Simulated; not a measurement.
Reactions of C₂H₈BNO, SMILES `COBCN`.

Computed with an electronic-structure code on PBE0-D4/def2-TZVP structures; ΔE is electronic, products minus reactants. CCSD(T)/CBS is the MP2 limit (def2-TZVPP, def2-QZVPP) plus CCSD(T) − MP2 in def2-TZVPP, frozen cores. This one scheme is used for every species. DFT in def2-TZVPP. B3LYP here is the variant with VWN-RPA as its local correlation; programs differ in this. For Br outer-core shells are correlated without core-valence functions, which leaves a few kJ/mol of doubt a bond. Scalar relativity is left out up to krypton. One conformer a species, not always the lowest.

| reaction | PBE0-D4 (kJ/mol) | ωB97X-V (kJ/mol) | B3LYP-D4 (kJ/mol) | CCSD(T)/CBS(def2) (kJ/mol) |
| --- | --- | --- | --- | --- |
| `COBCN` + H₂O → `COBO` + CH₃NH₂ | -134 | -137 | -139 | -132 |
| `COBCN` → `CBOCN` | -41 | -40 | -40 | -40 |
| `COBCN` + HBr → `COBBr` + CH₃NH₂ | -85 | -83 | -84 | -86 |
| `COBCN` + H₂S → `COBS` + CH₃NH₂ | -77 | -73 | -75 | -74 |
| `COBCN` + HBr → `NCBBr` + CH₃OH | 48 | 55 | 57 | 50 |
| `COBCN` + H₂O → `NCBO` + CH₃OH | -13 | -12 | -10 | -7 |
| `COBCN` + NH₃ → `NBCN` + CH₃OH | 11 | 15 | 15 | 16 |
| `COBCN` + `CBNC` → `CBBOC` + `CNCN` | 218 | 216 | 221 | 223 |
| `COBCN` + `CS[SiH](N)Cl` → `NBCN` + `CO[SiH](Cl)SC` | -27 | -27 | -29 | -27 |
| `COBCN` → `BNC(C)O` | -22 | -21 | -19 | -23 |

Largest T1 diagnostic: 0.013, for `COBS`.

Wall-clock times of runs on species here (2 to 13 atoms): PBE0-D4/def2-TZVPP single point (20 runs), 0.2 to 3.7 s each on 2 to 4 threads, plus one NVIDIA H100 GPU for one of the runs; PBE0-D4/def2-TZVP vibrational analysis (14 runs), 0.8 s to 3.1 min each on 2 to 4 threads. They ran on various AMD EPYC, Arm Neoverse and Intel Xeon processors (where recorded). Some hosts and some GPUs were shared with other jobs. The program was a development build.
